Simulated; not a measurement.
`CB(Cl)CF` + NH₃ → `NB(Cl)CF` + CH₄ at 600 K and 1 bar (ligand exchange at a B–C bond).

Computed with an electronic-structure code on PBE0-D4/def2-TZVP structures; ΔE is electronic, products minus reactants. CCSD(T)/CBS adds triple-zeta CCSD(T) − MP2 to the extrapolated MP2 energy (def2 sets, frozen cores). This one scheme is used for every species. Each species was taken in one conformer, which may not be the lowest.

| species | CCSD(T)/CBS energy (Eh) | H − E (kJ/mol) | S (J/(mol·K)) |
| --- | --- | --- | --- |
| `CB(Cl)CF` | -663.52447 | 244.3 | 432.9 |
| NH₃ | -56.50880 | 112.4 | 219.5 |
| `NB(Cl)CF` | -679.61374 | 218.0 | 408.6 |
| CH₄ | -40.46206 | 140.4 | 215.7 |

H − E and S are ideal-gas, rigid-rotor, harmonic terms from PBE0-D4/def2-TZVP, for one conformer and one mirror image of each species. 1 Eh = 2625.50 kJ/mol, R = 8.31446 J/(mol·K).

Q: By hand: ΔE, ΔH, ΔS and ΔG.

A: ΔE = (-679.61374) + (-40.46206) − (-663.52447) − (-56.50880) = -0.04253 Eh = -111.7 kJ/mol. Δ(H − E) = 218.0 + 140.4 − 244.3 − 112.4 = 1.7, so ΔH = -110.0 kJ/mol. ΔS = 408.6 + 215.7 − 432.9 − 219.5 = -28.1 J/(mol·K). ΔG = -110.0 − 600 × (-28.1)/1000 = -93.1 kJ/mol.

Q: By hand: the equilibrium constant, and the temperature at which ΔG would vanish if ΔH and ΔS stayed fixed.

A: log₁₀ K = −ΔG/(RT ln 10) = 8.1. ΔG = 0 at ΔH/ΔS = 3915 K, far beyond where these terms or the molecules hold.

ΔH outweighs TΔS. A doubt of 5 kJ/mol in ΔE shifts log₁₀ K by 0.4 here. Other conformers and mirror images would add mixing entropy, several J/(mol·K) or more a flexible species. Modes under 60 cm⁻¹, often nearly free rotors, make the harmonic entropy too high. These are equilibria of isolated gas molecules and say nothing of rates. Largest T1 diagnostic: 0.011 (customary marks: 0.02 for closed shells, 0.045 for open ones).

Wall times of runs on species here (4 to 10 atoms): PBE0-D4/def2-TZVP relaxation (4 runs), 0.85 to 66 s each; PBE0-D4/def2-TZVP vibrational analysis (4 runs), 1.7 s to 2.9 min each. They ran on 2 to 4 threads of various AMD EPYC, Arm Neoverse and Intel Xeon processors (where recorded). Some hosts were shared, and the program was a development build.
